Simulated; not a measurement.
Reaction (substitution at a C–B bond): `CBCBC` + `CN[SiH2]S` → `CN(C)[SiH2]S` + `BCBC`

Computed with an electronic-structure code on PBE0-D4/def2-TZVP structures; ΔE is electronic, products minus reactants. CCSD(T)/CBS is the MP2 limit (def2-TZVPP, def2-QZVPP) plus CCSD(T) − MP2 in def2-TZVPP, frozen cores. Functionals use def2-TZVPP. B3LYP here is the variant with VWN-RPA as its local correlation; programs differ in this. Each species was taken in one conformer, which may not be the lowest.

```json
{"level": "PBE-D4", "ΔE (kJ/mol)": "73.6", "difference from CCSD(T)/CBS": "0.8"}
{"level": "r2SCAN-D4", "ΔE (kJ/mol)": "76.8", "difference from CCSD(T)/CBS": "4.0"}
{"level": "PBE0-D4", "ΔE (kJ/mol)": "74.7", "difference from CCSD(T)/CBS": "1.9"}
{"level": "B3LYP-D4", "ΔE (kJ/mol)": "70.9", "difference from CCSD(T)/CBS": "-1.9"}
{"level": "ωB97X-V", "ΔE (kJ/mol)": "70.8", "difference from CCSD(T)/CBS": "-2.0"}
{"level": "ωB97M-V", "ΔE (kJ/mol)": "74.1", "difference from CCSD(T)/CBS": "1.3"}
{"level": "B2PLYP", "ΔE (kJ/mol)": "73.7", "difference from CCSD(T)/CBS": "0.9"}
{"level": "PBE", "ΔE (kJ/mol)": "77.1", "difference from CCSD(T)/CBS": "4.3"}
{"level": "r2SCAN", "ΔE (kJ/mol)": "77.7", "difference from CCSD(T)/CBS": "4.9"}
{"level": "PBE0", "ΔE (kJ/mol)": "77.9", "difference from CCSD(T)/CBS": "5.1"}
{"level": "B3LYP", "ΔE (kJ/mol)": "76.5", "difference from CCSD(T)/CBS": "3.7"}
{"level": "HF/def2-TZVPP", "ΔE (kJ/mol)": "72.6", "difference from CCSD(T)/CBS": "-0.2"}
{"level": "MP2/def2-TZVPP", "ΔE (kJ/mol)": "70.4", "difference from CCSD(T)/CBS": "-2.4"}
{"level": "SCS-MP2/def2-TZVPP", "ΔE (kJ/mol)": "67.9", "difference from CCSD(T)/CBS": "-4.9"}
{"level": "CCSD/def2-TZVPP", "ΔE (kJ/mol)": "71.4", "difference from CCSD(T)/CBS": "-1.4"}
{"level": "CCSD(T)/def2-TZVPP", "ΔE (kJ/mol)": "69.9", "difference from CCSD(T)/CBS": "-2.9"}
{"level": "HF/def2-QZVPP", "ΔE (kJ/mol)": "72.5", "difference from CCSD(T)/CBS": "-0.3"}
{"level": "MP2/def2-QZVPP", "ΔE (kJ/mol)": "72.0", "difference from CCSD(T)/CBS": "-0.8"}
{"level": "SCS-MP2/def2-QZVPP", "ΔE (kJ/mol)": "69.8", "difference from CCSD(T)/CBS": "-3.0"}
{"level": "HF/CBS(def2)", "ΔE (kJ/mol)": "72.5", "difference from CCSD(T)/CBS": "-0.3"}
{"level": "MP2/CBS(def2)", "ΔE (kJ/mol)": "73.3", "difference from CCSD(T)/CBS": "0.5"}
{"level": "CCSD/CBS(def2)", "ΔE (kJ/mol)": "74.3", "difference from CCSD(T)/CBS": "1.5"}
{"level": "CCSD(T)/CBS", "ΔE (kJ/mol)": "72.8", "difference from CCSD(T)/CBS": "0"}
```

Largest T1 diagnostic among the species: 0.011.

The D4 term adds −5.6 kJ/mol with B3LYP and −3.1 kJ/mol with PBE0; it sums over pairs of atoms, weighted by their polarisabilities, and B3LYP, whose exchange is more repulsive, gets the larger term.

CCSD(T)/CBS has its own doubt, a few kJ/mol and more with outer-core shells, so smaller differences from it don't rank the levels.

Wall-clock times of runs on species here (11 to 15 atoms): PBE-D4/def2-TZVPP single point (4 runs), 1.6 to 3.9 s each; r2SCAN-D4/def2-TZVPP single point (4 runs), 2.5 to 7 s each; B3LYP-D4/def2-TZVPP single point (4 runs), 2.9 to 7.5 s each; wB97M-V/def2-TZVPP single point (4 runs), 6 to 17 s each; PBE0-D4/def2-TZVP relaxation (4 runs), 15 to 87 s each; CCSD(T)/def2-TZVPP single point (4 runs), 51 s to 14 min each. They ran on 2 to 4 threads of various Arm Neoverse and Intel Xeon processors. The hosts were shared with other jobs. The program was a development build.
